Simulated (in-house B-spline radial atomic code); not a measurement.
Bk: [Rn] 5f9 7s2

All numbers are computed (Dirac-Kohn-Sham B97-1, spherical fractional occupations; Fermi nucleus of rms radius 5.81532 fm) with a radial B-spline atomic code at the basis-set limit, not measured.

Screening seen three ways: the hydrogenic charge with the same mean radius, Z_r = [3n² - l(l+1)]/(2<r>), the one with the same energy, Z_e = n√(-2ε), and Slater's rules. Values are occupation-weighted means over j. An effective charge above Z reflects the relativistic contraction of the inner shells.

```tsv
shell	electrons	ε (eV)	<r> (bohr)	Z_r	Z_e	Slater
1s	2	-131870	0.0126	119.00	98.45	96.70
2s	2	-25181	0.05203	115.33	86.04	92.85
2p	6	-21015	0.04907	101.90	78.60	92.85
3s	2	-6482.1	0.1358	99.43	65.48	85.75
3p	6	-5316	0.1401	89.20	59.30	85.75
3d	10	-4178.5	0.1295	81.09	52.57	75.85
4s	2	-1710.8	0.2937	81.73	44.85	69.25
4p	6	-1323.2	0.3161	72.77	39.45	69.25
4d	10	-901.36	0.3298	63.67	32.56	57.85
4f	14	-496.69	0.3218	55.93	24.17	46.45
5s	2	-391.58	0.6026	62.23	26.82	39.35
5p	6	-266.13	0.6759	54.01	22.11	39.35
5d	10	-125.35	0.7915	43.59	15.18	25.85
6s	2	-56.945	1.335	40.46	12.27	11.60
6p	6	-26.732	1.672	31.70	8.41	11.60
7s	2	-4.3447	4.025	18.26	3.96	2.85
5f	9	-3.8555	1.258	25.04	2.66	16.20
```

The least bound orbital is 5f7/2 at -3.225 eV, while the most diffuse is 7s1/2 (<r> = 4.025 bohr against 1.283 bohr): energy order and size order differ.

Spin-orbit splittings of the orbital energies (j = l + 1/2 above j = l - 1/2 when positive): 2p 4996 eV, 3p 1169 eV, 3d 229.5 eV, 4p 313.9 eV, 4d 56.71 eV, 4f 15.4 eV, 5p 79.05 eV, 5d 11.85 eV, 6p 12.52 eV, 5f 1.47 eV.

For the 1s electron the small component carries 14.4 % of the norm, the zero-frequency Breit interaction raises the level by 616.5 eV, self-energy by 436.3 eV, and vacuum polarisation lowers it by 118 eV.

Caution: exact exchange at fractional occupations of open shells leaves self-interaction of up to several eV.

The run behind this needed 4.5 s (wall time) on one thread (processor not recorded).
